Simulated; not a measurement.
`N=C(N)[Se][SiH3]` + `BO` → `N=C(N)BO` + `[SiH3][SeH]`  (formal exchange of groups at a C–Se bond)

Calculated with an electronic-structure code (gas phase, PBE0-D4/def2-TZVP geometries, no zero-point term in ΔE). CBS: MP2 limit from def2 TZ/QZ plus the TZ coupled-cluster correction, frozen cores. This one scheme is used for every species. Functionals use def2-TZVPP. B3LYP here is the variant with VWN-RPA as its local correlation; programs differ in this. For Se outer-core shells are correlated without core-valence functions, which leaves a few kJ/mol of doubt a bond. Scalar relativity is left out up to krypton. One conformer a species, not always the lowest.

Problem. Is it downhill or uphill in electronic energy at CCSD(T)/CBS, and by how much? (Best estimate.)

Solution. Computed: Downhill: ΔE = -8.4 kcal/mol.

Problem. What do these levels give: r2SCAN-D4, ωB97X-V, B2PLYP, PBE, PBE0, B3LYP, MP2/def2-TZVPP, CCSD/def2-TZVPP, CCSD(T)/def2-TZVPP, SCS-MP2/def2-QZVPP, MP2/CBS(def2), CCSD/CBS(def2)? (Estimate.)

Solution. Computed: r2SCAN-D4 -7.4, ωB97X-V -8.7, B2PLYP -8.3, PBE -7.6, PBE0 -8.8, B3LYP -9.3, MP2/def2-TZVPP -6.0, CCSD/def2-TZVPP -9.3, CCSD(T)/def2-TZVPP -8.2, SCS-MP2/def2-QZVPP -7.2, MP2/CBS(def2) -6.2, CCSD/CBS(def2) -9.5 kcal/mol.

Largest T1 diagnostic among the species: 0.014.

The D4 term adds +2.0 kcal/mol with B3LYP and +1.1 kcal/mol with PBE0; it sums over pairs of atoms, weighted by their polarisabilities, and B3LYP, whose exchange is more repulsive, gets the larger term. From PBE to PBE0 (25 % exact exchange), in def2-TZVPP and without D4, ΔE moves by −1.2 kcal/mol.

Wall times of runs on species here (5 to 11 atoms): PBE0-D4/def2-TZVPP single point (4 runs), 0.65 to 14 s each on 2 to 4 threads; wB97X-V/def2-TZVPP single point (4 runs), 2.3 to 26 s each on 2 to 4 threads; PBE0-D4/def2-TZVP vibrational analysis (2 runs), 13 to 33 s each on 2 threads; MP2/def2-QZVPP single point (2 runs), 7.5 to 68 s each on 2 to 4 threads. They ran on AMD EPYC 7R13 or Intel Xeon at 2.5 GHz (where recorded). Some hosts were shared, so the times are rough. The program was a development build.
